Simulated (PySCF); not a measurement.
# Adding and removing an electron: At2

RHF-CCSD(T); PySCF, scalar-relativistic core potentials, basis sets At cc-pVDZ-PP with ECP60. Neutral (RHF): singlet (closed shell), Re = 2.928 Å, ωe = 144 cm⁻¹, De = 1.33 eV.

At₂⁺ (UHF): doublet (π ↑), Re = 2.842 Å, ωe = 161 cm⁻¹, De = 2.04 eV to At⁺ + At. The energies at the minima are -522.95609 hartree for At2 and -522.63135 for At₂⁺.

(1) Work out the adiabatic ionisation energy, without and with harmonic zero-point energies (1 hartree = 27.2114 eV, 1 eV = 8065.5 cm⁻¹), and the change of the bond length.

Correlated steps freeze 8 core orbitals. Correlated levels converge slowly with the basis: in double zeta they bind strong bonds too weakly, by up to about 1 eV, and carry superposition errors of some tenths. Spin–orbit coupling is left out, which matters for elements this heavy, above all for dissociation energies. Where the molecule has an RHF reference, its open-shell atoms are computed with UHF. States were picked by a PBE0 search and need not be the measured ground states.

Neutral and ion stand on different kinds of reference determinant, which adds to the error of the difference.

## Answers

(1) At CCSD(T): 0.32474 hartree = 8.837 eV between the minima; the zero-point term (161.0 − 144.0)/2 cm⁻¹ = +0.001 eV makes it 8.838 eV. Re changes by -8.6 pm against the neutral. The electron leaves a π orbital, and the shorter bond of the ion fits an antibonding orbital, or a change in how ionic the bond is.
